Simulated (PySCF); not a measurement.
Members of one family of related compounds. Method: TDDFT CAM-B3LYP/def2-SVPD, vertical, gas phase, core orbitals frozen in the response (PySCF). Geometries: PBE0-D3(BJ)/def2-SVP; one conformer of each isolated species. Triplets are in the Tamm–Dancoff approximation. 'Strongest' means the level of largest summed f among the lowest 10 singlets; it needn't be the same kind of state in each.

Question: Rank by computed lowest singlet excitation energy, highest first.
A. `CC(=O)O[SiH2]C(Cl)(Cl)Cl`
B. `[H]/N=C\[SiH2]OC(C)=O`
C. `CC(=O)O[SiH2]C=O`
D. `C=N[SiH2]OC(C)=O`
E. `C(OC)(=O)[SiH2]OC(C)=O`

Answer: A (5.93 eV), E (5.20 eV), B (4.30 eV), D (4.08 eV), C (3.22 eV).

```csv
SMILES,S1 (eV),f (S1),f (strongest),α (au),first f ≥ 0.01 (nm),HOMO (eV),S1 mainly
CC(=O)O[SiH2]C(Cl)(Cl)Cl,5.93,0.001,0.04,108.3,170,-9.99,H-1→L+2 (66%)
COC(=O)[SiH2]OC(C)=O,5.20,0.004,0.08,87.3,170,-9.48,H→L (87%)
[H]/N=C\[SiH2]OC(C)=O,4.30,0.000,0.08,75.7,196,-8.91,H→L (94%)
C=N[SiH2]OC(C)=O,4.08,0.001,0.25,75.8,181,-8.78,H→L (97%)
CC(=O)O[SiH2]C=O,3.22,0.001,0.12,71.0,179,-8.79,H→L (96%)
```

H and L stand for HOMO and LUMO.

- `CC(=O)O[SiH2]C(Cl)(Cl)Cl`: Löwdin shares by element: HOMO chlorine 54%, carbon 17% or more (atoms not listed hold the other 29%); LUMO chlorine 73%, carbon 22% or more.
- `COC(=O)[SiH2]OC(C)=O`: Löwdin shares by element: HOMO oxygen 65% or more, carbon 16% or more, silicon 10%; LUMO oxygen 36% or more, carbon 30% or more, silicon 15% (atoms not listed hold the other 19%).
- `[H]/N=C\[SiH2]OC(C)=O`: Löwdin shares by element: HOMO nitrogen 50%, carbon 21% or more, silicon 10%, hydrogen 8% or more; LUMO carbon 34% or more, nitrogen 32%, silicon 14%, hydrogen 5% or more (atoms not listed hold the other 15%).
- `C=N[SiH2]OC(C)=O`: Löwdin shares by element: HOMO nitrogen 57%, carbon 16% or more, silicon 9%, hydrogen 6% or more; LUMO carbon 42% or more, nitrogen 32%, hydrogen 14% or more.
- `CC(=O)O[SiH2]C=O`: Löwdin shares by element: HOMO oxygen 51% or more, carbon 22% or more, silicon 11%, hydrogen 10% or more; LUMO carbon 40% or more, oxygen 32% or more, silicon 14%, hydrogen 6% or more.

Time and hardware: 5 timed runs behind this (TDDFT CAM-B3LYP/def2-SVPD; inputs of 13 to 17 atoms) needed 2.1 to 7.7 min of wall time each (median 3.3 min), on one thread of Arm Neoverse V1 or Arm Neoverse V2. The hosts were shared, so the times are rough.
